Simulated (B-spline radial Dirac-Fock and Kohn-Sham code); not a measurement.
## Binding energies of Np⁸⁶⁺

System: the Np⁸⁶⁺ ion, [He] 2s2 2p3; nuclear rms radius 5.7436 fm (A = 237).

Input file task.json (cfg lists n, l and occupation; rrms is the nuclear radius in fm):

```json
{"items": [{
  "Z": 93,
  "q": 86,
  "cfg": [[1, 0, 2], [2, 0, 2], [2, 1, 3]],
  "A": 237,
  "rrms": 5.7436,
  "do": ["binding"]
}]}
```

Run with: `python xray_run.py task.json out`

Level of theory: ΔSCF Dirac-Fock with Breit, self-energy and vacuum polarisation, finite nucleus, configuration average; a radial B-spline solver. Electron correlation is not included. Energies are counted from the vacuum level.

All terms are in eV, carry their sign (relaxation lowers the binding energy) and add up to the binding energy; ⟨r⟩ is the mean radius of the orbital in the initial state.

```tsv
subshell	−ε (Koopmans)	relaxation	Breit	self-energy	vacuum polarisation	binding energy	⟨r⟩ (bohr)
1s	130251.9	-17.88	-426.79	-360.31	91.30	129538.2	0.013
2s	32058.9	-1.83	-51.22	-63.09	15.34	31958.1	0.054
2p	28721.6	-2.08	-51.83	-7.36	0.57	28660.9	0.053
```

For the deepest level, K (1s), the Breit terms make up -0.329 % of the binding energy, QED -0.208 % and orbital relaxation -0.014 %.

Going to the tabulated ground configuration of the next ion removes an electron from L2,3 (2p), computed at 28660.9 eV. NIST lists 27210 ± 240 eV as the ionisation energy of this species (theoretical), -1450.88 eV from the computed value. Where a p, d or f shell is open in either ion the computed value averages over both j values and all terms, while the table refers to the lowest levels; that difference holds spin-orbit splitting (largest in heavy or highly charged ions), term energies where several electrons share open shells, and correlation, and it can reach 10 % or more.
